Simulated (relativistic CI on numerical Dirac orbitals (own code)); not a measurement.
**Calculated levels, Fm⁶⁺**

Method of calculation: Dirac-Coulomb-Breit CI, orbitals from a KLI potential per configuration, model QED (radiative potential, 1s self-energy scaled to tabulated hydrogen-like ionisation energies), valence Slater integrals scaled by 0.7 (own radial code, finite nucleus).

CI space (outside the closed core [Rn]): 5f8.

The lowest level is 5f8 7F_6, with 51 % of that term; Hund's rules for 5f8 give 7F with J = 6, in agreement.

```tsv
No.	Configuration	Term	J	E (cm⁻¹)	%	Next component (%)	Lifetime (s)	jj configuration (%)
1	5f8	7F	6	0.0	51	31 5G		5f7/2^2 (54)
2	5f8	5D	4	3958.6	32	23 7F	1.68e+05	5f7/2^2 (67)
3	5f8	7F	5	9315.9	67	19 5G	2.97e-02	5f5/2^5 5f7/2^3 (64)
4	5f8	7F	2	10131.1	30	26 5D		5f7/2^2 (53)
5	5f8	7F	3	12239.3	52	24 5D	3.05e-02	5f5/2^5 5f7/2^3 (69)
6	5f8	7F	0	14713.0	45	32 5D		5f5/2^4 5f7/2^4 (33)
7	5f8	7F	1	15427.2	55	31 5D	6.78e-02	5f5/2^5 5f7/2^3 (60)
8	5f8	7F	6	15974.9	23	18 3K	1.07e-02	5f5/2^5 5f7/2^3 (43)
9	5f8	7F	4	20537.0	30	17 3H	1.10e-02	5f5/2^5 5f7/2^3 (43)
10	5f8	5L	10	22714.9	50	34 3M		5f5/2^5 5f7/2^3 (86)
11	5f8	5H	7	23329.5	23	22 3I	3.33e-02	5f5/2^5 5f7/2^3 (93)
12	5f8	5D	4	24519.9	39	32 7F	5.81e-03	5f5/2^4 5f7/2^4 (62)
13	5f8	5H	5	25274.2	26	16 3H	1.14e-02	5f5/2^5 5f7/2^3 (77)
14	5f8	3K	8	26072.3	27	24 5L	2.61e+00	5f5/2^5 5f7/2^3 (83)
15	5f8	5G	3	26831.8	30	19 5H	1.46e-02	5f5/2^5 5f7/2^3 (75)
16	5f8	7F	2	27127.4	47	18 3P	5.58e-03	5f5/2^4 5f7/2^4 (50)
17	5f8	5L	9	27262.4	42	24 5K	5.46e-01	5f5/2^5 5f7/2^3 (72)
18	5f8	5H	6	28438.0	19	16 5L	2.25e-02	5f5/2^5 5f7/2^3 (67)
19	5f8	5G	5	29288.2	24	17 3G	8.53e-03	5f5/2^5 5f7/2^3 (90)
20	5f8	5G	2	29359.2	51	28 3F	1.67e-02	5f5/2^5 5f7/2^3 (64)
21	5f8	3H	6	31654.1	25	14 5L	6.64e-03	5f5/2^4 5f7/2^4 (52)
22	5f8	5I	7	31698.7	25	22 3I	1.20e-01	5f5/2^5 5f7/2^3 (78)
23	5f8	1S	0	32664.0	34	33 7F	4.35e-03	5f5/2^4 5f7/2^4 (45)
24	5f8	5F	4	33190.4	30	19 5G	4.64e-02	5f5/2^5 5f7/2^3 (50)
25	5f8	3G	5	33550.1	24	23 3H	7.17e-03	5f5/2^5 5f7/2^3 (51)
26	5f8	5D	3	33620.5	32	21 5F	2.13e-02	5f5/2^5 5f7/2^3 (67)
27	5f8	5P	2	34827.9	28	23 5D	3.47e-02	5f5/2^5 5f7/2^3 (72)
28	5f8	5H	7	35479.3	41	31 5L	1.50e-02	5f5/2^4 5f7/2^4 (89)
29	5f8	3H	4	35880.6	33	21 5H	4.07e-02	5f5/2^5 5f7/2^3 (65)
30	5f8	5G	6	36549.7	35	27 5H	5.60e-02	5f5/2^5 5f7/2^3 (60)
31	5f8	3K	8	36941.0	27	20 5L	8.57e-02	5f5/2^5 5f7/2^3 (48)
32	5f8	3P	2	37435.4	29	27 5F	1.21e-02	5f5/2^4 5f7/2^4 (45)
33	5f8	5F	1	37568.9	45	30 3D	6.42e-03	5f5/2^5 5f7/2^3 (54)
34	5f8	5L	8	37912.6	25	23 5K	2.24e-02	5f5/2^4 5f7/2^4 (66)
35	5f8	5L	10	38579.2	32	30 3O	1.28e-02	5f5/2^4 5f7/2^4 (84)
36	5f8	5L	9	38809.4	39	21 5K	1.60e-02	5f5/2^4 5f7/2^4 (70)
37	5f8	3G	5	38962.4	18	16 3I	2.24e-02	5f5/2^5 5f7/2^3 (54)
38	5f8	5G	4	39045.8	30	21 5I	6.62e-03	5f5/2^4 5f7/2^4 (75)
39	5f8	5H	6	39925.7	45	16 3I	1.01e-02	5f5/2^4 5f7/2^4 (75)
40	5f8	3D	3	39938.2	25	16 5D	5.13e-03	5f5/2^5 5f7/2^3 (41)
41	5f8	5I	5	40780.4	26	24 5G	6.61e-03	5f5/2^4 5f7/2^4 (83)
42	5f8	5H	3	41794.1	48	14 3F	8.72e-03	5f5/2^4 5f7/2^4 (73)
43	5f8	5D	4	42268.6	22	21 5G	5.86e-03	5f5/2^4 5f7/2^4 (65)
44	5f8	5D	3	42690.7	48	17 5G	3.23e-03	5f5/2^3 5f7/2^5 (64)
45	5f8	5I	7	43120.1	34	28 5H	3.73e-02	5f5/2^5 5f7/2^3 (48)
```

Energies count from the lowest computed level; lifetimes are radiative, by E1, M1, E2, M2 decay to levels of this space only; some are left blank where a channel outside the calculation adds to the decay or the decay crosses a small, uncertain gap. Filled j subshells are mostly left out of the jj labels.

The mean weight of the leading LS term, summed over parents, in these 45 levels is 35 %, and that of the leading jj configuration (from the same eigenvectors) 64 %, so jj coupling describes them better and the LS labels are nominal.

One configuration and one scale for all Slater integrals: terms of lower spin can come out thousands of cm⁻¹ low, and their order can be wrong.

LS names give the leading component of a level, which can be under half, so a name can repeat, a term be missing and a line seem to break the LS rules.

Timing: the calculation behind this took 0.22 s (wall time) on one thread (processor not recorded).
